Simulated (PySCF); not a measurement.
A calculated (PBE0, PySCF 2.14, x2c-TZVPPall with one added diffuse shell each of s, p, d, f type, the spin-free X2C one-electron Hamiltonian (Gaussian nucleus)) atom or ion has these occupied shells.

```
shell  electrons  orbital energy (eV)  rms radius, mean of both spins (bohr)
 1s α          1             -98384.6                                 0.0169
 1s β          1             -98384.5                                 0.0169
 2s α          1             -17964.0                                 0.0683
 2s β          1             -17963.9                                 0.0683
 2p α          3             -15331.5                                 0.0635
 2p β          3             -15331.5                                 0.0635
 3s α          1              -4434.8                                  0.174
 3s β          1              -4434.7                                  0.174
 3p α          3              -3683.7                                  0.178
 3p β          3              -3683.7                                  0.178
 3d α          5              -2920.2                                  0.163
 3d β          5              -2920.2                                  0.163
 4s α          1              -1076.5                                  0.379
 4s β          1              -1076.4                                  0.379
 4p α          3              -828.04                                  0.405
 4p β          3              -827.97                                  0.405
 4d α          5              -542.08                                  0.428
 4d β          5              -542.01                                  0.428
 4f α          7              -235.40                                  0.443
 4f β          7              -235.34                                  0.443
 5s α          1              -219.27                                  0.816
 5s β          1              -219.00                                  0.816
 5p α          3              -145.61                                  0.921
 5p β          3              -145.41                                  0.921
 5d α          5              -60.253                                   1.15
 5d β          5              -59.894                                   1.15
 6s α          1              -34.288                                   1.94
 6p α          3              -18.377                                   2.46
 6p β          3              -17.314                                   2.46
```

(1) Name the element and its charge.

## Answers

(1) Rn⁺ (radon, charge +1), in [Xe] 4f14 5d10 6s1 6p6, 2S determinant (an excited configuration).

The PySCF run behind this took 7.4 s on one thread of Arm Neoverse V1. The host was shared, so the time is rough. Work shared with other runs, such as the integrals, isn't counted.
